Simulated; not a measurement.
Values are calculated unless marked as measured or tabulated.
Q: Coulomb parameter of the 5f shell of the neptunium ion Np+ in the model configuration [Rn] 5f4 6d1 7s1, as a second difference U = [E(n + 0.25) + E(n - 0.25) - 2 E(n)] / (0.25)^2 with all orbitals relaxed. "Bare": the charge of the atom changes with n. "Screened": the 6d shell takes up the change at fixed total charge, which measures U(5f,5f) + U(6d,6d) - 2 U(5f,6d). Code: a radial shooting solver on a logarithmic mesh with Libxc functionals. Model: Dirac Kohn-Sham, LDA (Slater exchange, Perdew-Wang correlation), spin-unpolarised, spherical densities, finite nucleus; open shells are shared between the two j in proportion to 2j + 1; Fermi nuclear charge, rms radius 5.7436 fm. Estimate both.

A: U(bare) = 11.103 eV, U(screened by 6d) = 2.172 eV, against the Slater integral F0(5f,5f) = 17.565 eV with frozen orbitals.

Cost: 5 timed runs behind this needed 0.16 to 0.17 s of wall time each (median 0.17 s), on one thread (processor not recorded).
